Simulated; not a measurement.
Consider the formal exchange of groups at a B–N bond: `[SiH3]NBS` + `C=C(C)F` → `C=C(F)BS` + `CN[SiH3]`.

Calculated with an electronic-structure code (gas phase, PBE0-D4/def2-TZVP geometries, no zero-point term in ΔE). CCSD(T)/CBS adds triple-zeta CCSD(T) − MP2 to the extrapolated MP2 energy (def2 sets, frozen cores). DFT in def2-TZVPP. HSE06 is defined as in plane-wave codes. One conformer a species, not always the lowest.

(1) Is it downhill or uphill in electronic energy at CCSD(T)/CBS, and by how much? (Estimate.)

(2) What do these levels give: r2SCAN-D4, B97M-V, PBE0-D4, HSE06-D4, ωB97M-V, B2PLYP, PBE-QIDH, r2SCAN, BHLYP, SCS-MP2/def2-TZVPP, HF/CBS(def2), MP2/CBS(def2)? (Estimate.)

(3) What do rigid-rotor, harmonic-oscillator terms from PBE0-D4/def2-TZVP frequencies (298.15 K, 1 bar) make of the CCSD(T)/CBS value? (Estimate.)

Largest T1 diagnostic among the species: 0.014.

## Answers

(1) Computed: Uphill: ΔE = +154.0 kJ/mol.

(2) The calculation gave: r2SCAN-D4 153.1, B97M-V 152.3, PBE0-D4 151.4, HSE06-D4 151.2, ωB97M-V 154.1, B2PLYP 152.6, PBE-QIDH 156.9, r2SCAN 153.2, BHLYP 154.6, SCS-MP2/def2-TZVPP 155.0, HF/CBS(def2) 157.3, MP2/CBS(def2) 158.5 kJ/mol.

(3) Computed: ΔZPE = -1.4 kJ/mol, ΔH = +153.1 kJ/mol, ΔS = 2 J/(mol·K), ΔG = +152.5 kJ/mol.

From BLYP to BHLYP (50 % exact exchange), in def2-TZVPP and without D4, ΔE moves by +10.3 kJ/mol. Leaving LDA and LC-ωPBE aside and taking each functional with its dispersion term where it has one, the values, not all of them listed here, spread over 14.5 kJ/mol, from revPBE-D4 to PBE-QIDH. LDA lies +7.0 kJ/mol from PBE without D4.

Wall-clock times of runs on species here (9 to 10 atoms): revPBE-D4/def2-TZVPP single point (4 runs), 1.1 to 3.7 s each on 2 to 4 threads; HSE06-D4/def2-TZVPP single point, 4.1 s on 2 threads; wB97M-V/def2-TZVPP single point (4 runs), 5.5 to 17 s each on 2 to 4 threads; PBE0-D4/def2-TZVP vibrational analysis (4 runs), 53 s to 2.9 min each on 2 to 4 threads. The processor was Arm Neoverse V1 (where recorded). Some hosts were shared, so the times are rough. The program was a development build.
